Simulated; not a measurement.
Species: AlH (charge 0, triplet). SMILES: [AlH]
Geometry from a B3LYP-D3(BJ)/def2-TZVP optimisation:
```xyz
2

Al     0.0000     0.0000    -0.1147
H      0.0000     0.0000     1.4914
```
Charge 0, spin multiplicity 3. This triplet is an excited state: the ground state of AlH is a closed-shell singlet, whose electron affinity is much smaller than the values below.

Quantity: vertical electron affinity (to the doublet state of charge -1; a negative value means that the extra electron is unbound and the number depends on the basis; each state is the SCF solution reached for its spin; for the doublet the Hartree-Fock reference is unstable and T1 is 0.031), in eV. Correlated levels leave the core frozen; radicals and triplets are spin-unrestricted; no spin-orbit term is included. No relativistic terms. Only the aug- sets hold the full diffuse shells that anions need, so the other rows hang on the basis. 

| level | program | vertical electron affinity (eV) |
|---|---|---|
| RI-HF/aug-cc-pV(T+d)Z | unnamed code | 0.99 |
| RI-HF/def2-TZVPPD | unnamed code | 0.78 |
| r2SCAN/def2-TZVPD | unnamed code | 1.67 |
| wB97M-V/def2-TZVPD | unnamed code | 1.83 |
| CCSD/aug-cc-pV(D+d)Z | unnamed code | 1.90 |
| CCSD/def2-TZVPPD | unnamed code | 1.75 |
| CCSD(T)/aug-cc-pV(D+d)Z | unnamed code | 1.93 |
| CCSD(T)/def2-TZVPPD | unnamed code | 1.79 |
| CCSD(T)/def2-QZVPPD | unnamed code | 1.95 |
